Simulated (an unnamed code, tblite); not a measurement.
Species of one formula, C₃H₁₁NSi (singlet), each relaxed with r2SCAN-D4/def2-SVP in the unnamed code.

The xTB rows come from tblite. Correlated methods freeze 9 core orbitals.

Other spin states weren't relaxed.

A: SiH2Me(NHEt) (C3H11NSi)

B: SiH3(NHiPr) (C3H11NSi)

Estimate their order by electronic energy at PBE-QIDH/def2-TZVP, counted from the lowest.

A (0.00) < B (0.39), in eV.

Do the other levels pick the same lowest one?

Not GFN1-xTB, GFN2-xTB. Energies above each level's lowest (eV):

```tsv
level	A	B
GFN1-xTB	0.33	0.00
GFN2-xTB	0.29	0.00
HF/def2-SVP	0.00	0.36
HF/def2-TZVP	0.00	0.41
LDA (SPW92)/def2-TZVP	0.00	0.34
PBE-D4/def2-SVP	0.00	0.33
PBE-D4/def2-TZVP	0.00	0.40
r2SCAN-D4/def2-TZVP	0.00	0.41
PBE0-D4/def2-SVP	0.00	0.33
PBE0-D4/def2-TZVP	0.00	0.40
BHLYP-D4/def2-TZVP	0.00	0.39
PBE-QIDH/def2-TZVP	0.00	0.39
MP2/def2-SVP	0.00	0.26
MP2/def2-TZVP	0.00	0.36
CCSD/def2-SVP	0.00	0.26
CCSD(T)/def2-SVP	0.00	0.24
```
Point groups (tolerance 0.1 Å): A not assigned, B not assigned.

Cost: 24 timed runs behind this (inputs of 16 atoms) took up to 7.5 s of wall time each (median 2.3 s), on 1 to 4 threads of Intel Xeon at 2.8 GHz. The hosts were shared, and the unnamed code was a development build.
